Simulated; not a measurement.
Results of a calculation; reference values are marked as such.
Species: Tb V. Configuration: [Kr] 4d10 4f7 5s1 5p6 6s1 (not the ground configuration).

Level of theory: Dirac Kohn-Sham, PBE, spin-unpolarised, spherical densities, finite nucleus; open shells fill j = l - 1/2 first; Fermi nuclear charge, rms radius 5.06 fm (a radial shooting solver on a logarithmic mesh with Libxc functionals).

Energy parts (hartree):
| part | energy |
|---|---|
| total | -11712.5569 |
| kinetic | 12808.2830 |
| electron-nucleus | -28699.4365 |
| Hartree | 4433.5453 |
| exchange-correlation | -254.9487 |

Orbitals (lengths in bohr, moments of r in powers of bohr):
| orbital | occ. | eigenvalue (hartree) | <r> | small-component weight |
|---|---|---|---|---|
| 1s1/2 | 2 | -1905.676 | 0.02151 | 5.88e-02 |
| 2s1/2 | 2 | -317.6321 | 0.09096 | 1.30e-02 |
| 2p1/2 | 2 | -301.9714 | 0.07590 | 1.31e-02 |
| 2p3/2 | 4 | -274.5385 | 0.08285 | 1.21e-02 |
| 3s1/2 | 2 | -72.25157 | 0.2390 | 4.14e-03 |
| 3p1/2 | 2 | -65.43796 | 0.2286 | 4.08e-03 |
| 3p3/2 | 4 | -59.77600 | 0.2418 | 3.81e-03 |
| 3d3/2 | 4 | -48.03048 | 0.2141 | 3.69e-03 |
| 3d5/2 | 6 | -46.79566 | 0.2182 | 3.61e-03 |
| 4s1/2 | 2 | -16.12415 | 0.5401 | 1.33e-03 |
| 4p1/2 | 2 | -13.44958 | 0.5509 | 1.25e-03 |
| 4p3/2 | 4 | -12.17862 | 0.5804 | 1.15e-03 |
| 4d3/2 | 4 | -7.76634 | 0.6120 | 9.85e-04 |
| 4d5/2 | 6 | -7.53459 | 0.6223 | 9.59e-04 |
| 5s1/2 | 1 | -3.63885 | 1.255 | 3.11e-04 |
| 5p1/2 | 2 | -2.84923 | 1.371 | 2.61e-04 |
| 5p3/2 | 4 | -2.64400 | 1.444 | 2.38e-04 |
| 4f5/2 | 6 | -2.27349 | 0.7655 | 6.16e-04 |
| 4f7/2 | 1 | -2.23936 | 0.7734 | 6.06e-04 |
| 5d3/2 | 0 | -1.54268 | 1.840 | 1.48e-04 |
| 5d5/2 | 0 | -1.51757 | 1.868 | 1.44e-04 |
| 6s1/2 | 1 | -1.27928 | 2.748 | 8.16e-05 |
| 6p1/2 | 0 | -1.05636 | 3.078 | 6.75e-05 |
| 6p3/2 | 0 | -1.01199 | 3.200 | 6.35e-05 |
| 5f5/2 | 0 | -0.67820 | 3.345 | 5.12e-05 |
| 5f7/2 | 0 | -0.67639 | 3.358 | 5.11e-05 |
| 7s1/2 | 0 | -0.64548 | 4.927 | 3.64e-05 |

The highest occupied level is 6s1/2 at -34.811 eV. The configuration is held as typed, so some empty levels lie below it. Summed over all electrons, <r^2> = 37.34 bohr^2, which gives a Langevin (diamagnetic) susceptibility term of -29.6 x 10^-6 cm^3/mol.

Cost: the calculation behind this took 0.1 s (wall time) on one thread (processor not recorded).
